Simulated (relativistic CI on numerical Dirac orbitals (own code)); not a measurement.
# Energy levels of Es⁴⁷⁺

Computed by Dirac-Coulomb-Breit CI, orbitals from a KLI potential per configuration, model QED, unscaled Slater integrals (own radial code, finite nucleus).

CI space (outside the closed core [Ar] 3d10): 4s2 4p6 4d10 4f6, 4s2 4p6 4d9 4f7, 4s2 4p6 4d10 4f5 5s, 4s2 4p5 4d10 4f7, 4s2 4p6 4d10 4f5 5p, 4s2 4p6 4d10 4f4 5s2, 4s2 4p6 4d10 4f4 5s 5p, 4p6 4d10 4f8, 4s2 4p6 4d10 4f5 6p. Levels of other configurations are missing.

The lowest level is 4s2 4p6 4d10 4f6 3P_0, with 43 % of that term; Hund's rules for 4s2 4p6 4d10 4f6 give 7F with J = 0, of which the calculation keeps J, while another term leads.

```csv
No.,Configuration,Term,J,E (cm⁻¹),%,Landé g,Lifetime (s)
1,4s2 4p6 4d10 4f6,3P,0,0,43,,
2,4s2 4p6 4d10 4f6,5D,1,130581,53,1.493,1.14e-05
3,4s2 4p6 4d10 4f6,7F,2,192893,30,1.281,1.11e-04
4,4s2 4p6 4d10 4f6,3H,6,200038,21,1.048,
5,4s2 4p6 4d10 4f6,7F,3,220478,21,1.184,1.43e-03
6,4s2 4p6 4d10 4f6,5G,4,239509,16,1.151,5.08e-03
7,4s2 4p6 4d10 4f6,5G,5,244089,17,1.123,1.09e-03
8,4s2 4p6 4d10 4f6,7F,0,286770,58,,3.93e-06
9,4s2 4p6 4d10 4f6,7F,2,305174,24,1.189,6.00e-06
10,4s2 4p6 4d10 4f6,5G,6,323285,27,1.095,1.25e-05
11,4s2 4p6 4d10 4f6,7F,3,329693,37,1.148,1.16e-05
12,4s2 4p6 4d10 4f6,7F,1,343585,33,1.165,8.19e-06
13,4s2 4p6 4d10 4f6,7F,4,348812,35,1.124,1.53e-05
14,4s2 4p6 4d10 4f6,5L,7,351011,30,1.034,1.57e-05
15,4s2 4p6 4d10 4f6,7F,5,355445,29,1.100,1.52e-05
16,4s2 4p6 4d10 4f6,3M,10,370337,33,1.039,
17,4s2 4p6 4d10 4f6,3H,5,371152,20,1.035,1.33e-05
18,4s2 4p6 4d10 4f6,5D,2,372951,29,1.087,1.86e-05
19,4s2 4p6 4d10 4f6,3K,8,378262,24,1.030,3.30e-03
20,4s2 4p6 4d10 4f6,3F,3,385580,22,1.036,3.91e-05
21,4s2 4p6 4d10 4f6,5H,4,387569,22,1.016,4.45e-05
22,4s2 4p6 4d10 4f6,5G,2,393030,29,1.097,7.53e-06
23,4s2 4p6 4d10 4f6,3M,9,397452,28,1.044,3.46e-03
24,4s2 4p6 4d10 4f6,3H,6,398426,17,1.057,1.08e-04
25,4s2 4p6 4d10 4f6,3G,4,403536,24,1.033,3.96e-05
26,4s2 4p6 4d10 4f6,3H,5,409095,26,1.066,2.25e-05
27,4s2 4p6 4d10 4f6,5G,3,409171,20,1.030,8.31e-06
28,4s2 4p6 4d10 4f6,3I,6,413500,26,1.057,2.37e-05
29,4s2 4p6 4d10 4f6,3K,7,417990,26,1.031,1.91e-04
30,4s2 4p6 4d10 4f6,5I,6,421324,19,1.058,4.02e-05
31,4s2 4p6 4d10 4f6,3L,8,421717,28,1.031,5.92e-04
32,4s2 4p6 4d10 4f6,3H,4,431449,25,0.974,1.16e-05
33,4s2 4p6 4d10 4f6,5D,0,445496,62,,1.57e-05
34,4s2 4p6 4d10 4f6,3I,7,445731,21,1.088,1.58e-04
35,4s2 4p6 4d10 4f6,3H,5,448697,24,1.016,3.83e-05
36,4s2 4p6 4d10 4f6,5G,2,452024,32,0.904,4.43e-05
37,4s2 4p6 4d10 4f6,3F,3,454355,18,1.092,2.83e-05
38,4s2 4p6 4d10 4f6,3K,8,468059,36,1.107,1.41e-04
39,4s2 4p6 4d10 4f6,3F,4,470135,30,1.173,1.68e-05
40,4s2 4p6 4d10 4f6,7F,6,478442,22,1.087,6.78e-06
41,4s2 4p6 4d10 4f6,3D,1,481088,28,0.947,3.37e-06
42,4s2 4p6 4d10 4f6,3F,4,481670,32,1.154,1.68e-05
43,4s2 4p6 4d10 4f6,3G,5,485187,28,1.145,2.90e-05
44,4s2 4p6 4d10 4f6,3F,3,485364,25,1.128,4.40e-06
45,4s2 4p6 4d10 4f6,3K,6,496656,21,1.042,1.78e-05
```

Energies count from the lowest computed level; lifetimes are radiative, by E1, M1, E2, M2 decay to levels of this space only; some are left blank where a channel outside the calculation adds to the decay or the decay crosses a small, uncertain gap.

The mean weight of the leading LS term, summed over parents, in these 45 levels is 28 %, and that of the leading jj configuration (from the same eigenvectors) 84 %, so jj coupling describes them better and the LS labels are nominal.

At this charge energies of transitions that change n are usually good to better than 1 %, and those within a shell (Δn = 0) to a few per cent.

LS names give the leading component of a level, which can be under half, so a name can repeat, a term be missing and a line seem to break the LS rules.

Cost: the run behind this took 25 s of wall time on one thread (processor not recorded).
